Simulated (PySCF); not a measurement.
Species: SiH(OEt)3, C6H16O3Si.
Geometry (PBE0-D3(BJ)/def2-SVP, Å), atoms numbered from 1 in this order:
```xyz
26
C6H16O3Si angstrom
Si     0.018    0.024    0.702
H      0.118    0.031    2.189
O      1.513    0.184    0.029
C      2.358    1.304    0.160
C      3.667    1.027   -0.539
H      1.869    2.194   -0.276
H      2.539    1.527    1.229
H      4.341    1.893   -0.462
H      4.167    0.155   -0.093
H      3.493    0.813   -1.604
O     -0.928    1.266    0.179
C     -2.324    1.371    0.343
C     -2.822    2.597   -0.384
H     -2.817    0.463   -0.049
H     -2.578    1.438    1.419
H     -3.912    2.703   -0.269
H     -2.340    3.503    0.013
H     -2.588    2.528   -1.456
O     -0.641   -1.385    0.164
C     -0.031   -2.655    0.207
C     -0.915   -3.660   -0.493
H      0.961   -2.611   -0.278
H      0.137   -2.963    1.257
H     -0.454   -4.659   -0.481
H     -1.896   -3.721    0.001
H     -1.077   -3.361   -1.539
```

Computed, not measured: TDDFT CAM-B3LYP/def2-SVPD, vertical, gas phase, core orbitals frozen in the response in PySCF 2.14.0, density-fitted response routines.

```json
{"state": "S1", "E (eV)": "7.98", "E (hartree)": "0.2931", "f": "0.012", "main configurations (H = HOMO, L = LUMO)": "H-1→L (38%), H→L+2 (17%), H→L+1 (13%)"}
{"state": "S2", "E (eV)": "7.99", "E (hartree)": "0.2935", "f": "0.0091", "main configurations (H = HOMO, L = LUMO)": "H-2→L (41%), H-1→L+2 (18%), H-2→L+1 (12%)"}
{"state": "S3", "E (eV)": "8.03", "E (hartree)": "0.2953", "f": "0.012", "main configurations (H = HOMO, L = LUMO)": "H→L (27%), H-2→L+1 (14%), H-2→L+2 (12%)"}
{"state": "S4", "E (eV)": "8.34", "E (hartree)": "0.3065", "f": "0.023", "main configurations (H = HOMO, L = LUMO)": "H→L+1 (24%), H→L+2 (16%), H→L+3 (15%)"}
{"state": "S5", "E (eV)": "8.36", "E (hartree)": "0.3073", "f": "0.024", "main configurations (H = HOMO, L = LUMO)": "H-1→L+1 (18%), H→L+2 (12%), H-2→L+2 (11%)"}
{"state": "S6", "E (eV)": "8.45", "E (hartree)": "0.3104", "f": "0.018", "main configurations (H = HOMO, L = LUMO)": "H-2→L+2 (18%), H-1→L+1 (12%), H-2→L+3 (11%)"}
{"state": "S7", "E (eV)": "8.66", "E (hartree)": "0.3184", "f": "0.052", "main configurations (H = HOMO, L = LUMO)": "H→L (18%), H-1→L+4 (10%), H-1→L (8%)"}
{"state": "S8", "E (eV)": "8.69", "E (hartree)": "0.3192", "f": "0.026", "main configurations (H = HOMO, L = LUMO)": "H→L (15%), H-1→L (14%), H-1→L+3 (9%)"}
{"state": "S9", "E (eV)": "8.71", "E (hartree)": "0.3200", "f": "0.057", "main configurations (H = HOMO, L = LUMO)": "H-2→L (19%), H-2→L+1 (12%), H-3→L+1 (9%)"}
{"state": "S10", "E (eV)": "8.85", "E (hartree)": "0.3252", "f": "0.014", "main configurations (H = HOMO, L = LUMO)": "H→L+4 (16%), H-1→L+3 (11%)"}
```

Triplets (Tamm–Dancoff): T1 7.75 eV, H-1→L (27%), H→L+2 (21%), H→L+1 (12%); T2 7.76 eV, H-2→L (27%), H-1→L+2 (17%), H→L+1 (14%); T3 7.81 eV, H→L (24%), H-2→L+1 (16%), H-2→L+2 (11%).

The lowest singlet comes at 155 nm (769 kJ/mol) in the vacuum ultraviolet; it is weak; its leading configuration is HOMO-1→LUMO (38%). The strongest level in the table is S9 at 8.71 eV (142 nm, f = 0.057). Löwdin shares by element: HOMO (one of a set within 0.03 eV) oxygen 43% or more, silicon 11%, hydrogen 10% or more (atoms not listed hold the other 35%); LUMO carbon 22% or more, silicon 16% (atoms not listed hold the other 61%). The listed states span 0.87 eV, and the widest gap between neighbours is 0.31 eV (S3 to S4). Weighted by f, the mean energy of these states is 8.52 eV. Of the 10 states listed, 9 reach f = 0.01 and none stays under 0.0005. The window holds the lowest 10 singlets.

One conformer stands for the species.

The TDDFT CAM-B3LYP/def2-SVPD run behind this (26 atoms in its input) took 65 s of wall time on 2 threads of AMD EPYC 9R45, with a peak memory of 2.3 GiB. The host was shared with other jobs.
